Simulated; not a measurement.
Reactions of C$_{4}$H$_{12}$InN (`CC(C)(C)[NH][InH2]`).

Isolated molecules relaxed with PBE0-D4/def2-TZVP; ΔE leaves out vibrations. CBS: MP2 limit from def2 TZ/QZ plus the TZ coupled-cluster correction, frozen cores. This one scheme is used for every species, atoms too. DFT in def2-TZVPP. Open shells (•) are unrestricted, without spin–orbit coupling. Spin–orbit coupling would lower the free atoms: a little for C; strongly for In. def2 core potentials past Kr. For In, Se, Sn, Zr outer-core shells are correlated without core-valence functions, so the limit isn't a true one: a few kJ/mol of doubt a bond, and 10 to 20 or more in all where bonds break to atoms. Scalar relativity is left out up to krypton. Each species was taken in one conformer, which may not be the lowest.

```json
{"reaction": "`CC(C)(C)[NH][InH2]` + `[CH3][SnH]([NH2])[F]` → `[CH3][SnH]([F])[NH]C(C)(C)C` + `[NH2][InH2]`", "ωB97M-V (eV)": "0.00", "CCSD(T)/CBS(def2) (eV)": "0.02"}
{"reaction": "`CC(C)(C)[NH][InH2]` → 4 C• + 12 H• + In• + N•", "ωB97M-V (eV)": "67.00", "CCSD(T)/CBS(def2) (eV)": "66.91"}
{"reaction": "`CC(C)(C)[NH][InH2]` + `C=N` → `C=[N][InH2]` + `CC(C)(C)N`", "ωB97M-V (eV)": "0.26", "CCSD(T)/CBS(def2) (eV)": "0.34"}
{"reaction": "`CC(C)(C)[NH][InH2]` + `C[SeH]` → `C[Se][InH2]` + `CC(C)(C)N`", "ωB97M-V (eV)": "-0.98", "CCSD(T)/CBS(def2) (eV)": "-0.94"}
{"reaction": "`CC(C)(C)[NH][InH2]` → `[NH2][InH2]` + `C=C(C)C`", "ωB97M-V (eV)": "0.75", "CCSD(T)/CBS(def2) (eV)": "0.80"}
{"reaction": "`CC(C)(C)[NH][InH2]` + HCl → `[Cl][InH2]` + `CC(C)(C)N`", "ωB97M-V (eV)": "-1.19", "CCSD(T)/CBS(def2) (eV)": "-1.07"}
{"reaction": "`CC(C)(C)[NH][InH2]` + `CB[SiH3]` → `[SiH3]B[CH2][InH2]` + `CC(C)(C)N`", "ωB97M-V (eV)": "-0.26", "CCSD(T)/CBS(def2) (eV)": "-0.27"}
{"reaction": "`CC(C)(C)[NH][InH2]` + H₂O → `[OH][InH2]` + `CC(C)(C)N`", "ωB97M-V (eV)": "-0.22", "CCSD(T)/CBS(def2) (eV)": "-0.12"}
{"reaction": "`CC(C)(C)[NH][InH2]` + H₂ → `[InH3]` + `CC(C)(C)N`", "ωB97M-V (eV)": "-0.03", "CCSD(T)/CBS(def2) (eV)": "0.16"}
{"reaction": "`CC(C)(C)[NH][InH2]` + `[F][Zr]([F])([F])[SeH]` → `[SeH][InH2]` + `CC(C)(C)[NH][Zr]([F])([F])[F]`", "ωB97M-V (eV)": "-0.87", "CCSD(T)/CBS(def2) (eV)": "-0.81"}
```

Largest T1 diagnostic: 0.017, for `[OH][InH2]`.

Wall-clock times of runs on species here (2 to 22 atoms): PBE0-D4/def2-TZVPP single point (21 runs), 0.05 to 14 s each on 2 to 6 threads, plus one NVIDIA H100 GPU for 3 of the runs; wB97M-V/def2-TZVPP single point (21 runs), 0.15 to 40 s each on 2 to 6 threads, plus one NVIDIA H100 GPU for 3 of the runs; PBE0-D4/def2-TZVP relaxation (21 runs), 0.15 s to 6.5 min each on 2 to 6 threads, plus one NVIDIA H100 GPU for 3 of the runs; PBE0-D4/def2-TZVP vibrational analysis (18 runs), 0.15 s to 7.5 min each on 2 to 4 threads. They ran on various AMD EPYC, Arm Neoverse and Intel Xeon processors (where recorded). Some hosts and some GPUs were shared with other jobs. The program was a development build.
